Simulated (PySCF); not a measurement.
Geometries of 4 isomers of C5H5NO, from PySCF 2.14.0, PBE0-D3(BJ)/def2-SVP geometry optimisation, gas phase. One conformer each, no zero-point energy, no frequencies.

Problem. Which isomer lies lowest at this level?
A.
```xyz
12
angstrom
O      2.071    0.561   -0.336
C      0.821    0.117   -0.111
C     -0.260    0.948   -0.412
C     -1.544    0.473   -0.173
C     -1.707   -0.809    0.355
N     -0.679   -1.602    0.642
C      0.547   -1.153    0.415
H      2.703   -0.121   -0.082
H     -0.075    1.943   -0.823
H     -2.415    1.093   -0.394
H     -2.708   -1.208    0.553
H      1.381   -1.828    0.660
```
B.
```xyz
12
angstrom
C      2.764   -0.328    1.114
C      2.069   -0.670    0.176
C      1.225   -1.053   -0.898
C     -0.068   -0.669   -0.975
N     -0.687    0.124   -0.036
C     -2.004    0.500   -0.118
O     -2.755    0.178   -1.003
H      3.394   -0.038    1.934
H      1.636   -1.681   -1.692
H     -0.719   -0.965   -1.799
H     -0.133    0.442    0.754
H     -2.306    1.145    0.740
```
C.
```xyz
12
angstrom
O      2.390   -0.823    0.026
N      1.214   -0.403   -0.009
C      0.155   -1.273   -0.035
C     -1.150   -0.824   -0.077
C     -1.431    0.542   -0.094
C     -0.350    1.421   -0.066
C      0.945    0.941   -0.024
H      0.456   -2.320   -0.019
H     -1.951   -1.566   -0.096
H     -2.458    0.908   -0.129
H     -0.499    2.502   -0.077
H      1.841    1.561    0.000
```
D.
```xyz
12
angstrom
O      2.426    0.099   -0.303
C      1.107   -0.026   -0.128
C      0.268    1.049   -0.459
C     -1.094    0.880   -0.266
C     -1.576   -0.331    0.242
C     -0.649   -1.324    0.535
N      0.664   -1.177    0.354
H      2.809   -0.743   -0.016
H      0.696    1.972   -0.852
H     -1.784    1.691   -0.512
H     -2.642   -0.498    0.405
H     -0.976   -2.290    0.936
```

Solution. D. That is 2-hydroxypyridine (`Oc1ccccn1`), 10.5 kcal/mol below the next.

```
         SMILES                        atoms numbered as above      E (Eh)  relative (kcal/mol)  relative (kJ/mol)  dipole (D)
      Oc1ccccn1     [OH:1][c:2]1[cH:3][cH:4][cH:5][cH:6][n:7]1  -322.92875                  0.0                0.0        1.04
      Oc1cccnc1     [OH:1][c:2]1[cH:3][cH:4][cH:5][n:6][cH:7]1  -322.91200                 10.5               44.0        1.40
[O-][n+]1ccccc1   [O-:1][n+:2]1[cH:3][cH:4][cH:5][cH:6][cH:7]1  -322.85344                 47.3              197.7        3.73
   C#C/C=C\NC=O  [CH:1]#[C:2]/[CH:3]=[CH:4]\[NH:5][CH:6]=[O:7]  -322.83926                 56.2              235.0        2.61
```

As drawn, the lowest has an aromatic ring and an O–H bond, which the highest lacks; the highest has a C=O bond, a C≡C bond and an N–H bond, which the lowest lacks.

Time and hardware: 4 timed runs behind this (PBE0-D3(BJ)/def2-SVP geometry optimisation; inputs of 12 atoms) needed 26 to 46 s of wall time each, on one thread of Intel Xeon Platinum 8488C (where recorded). Some hosts were shared with other jobs, which can slow a run.
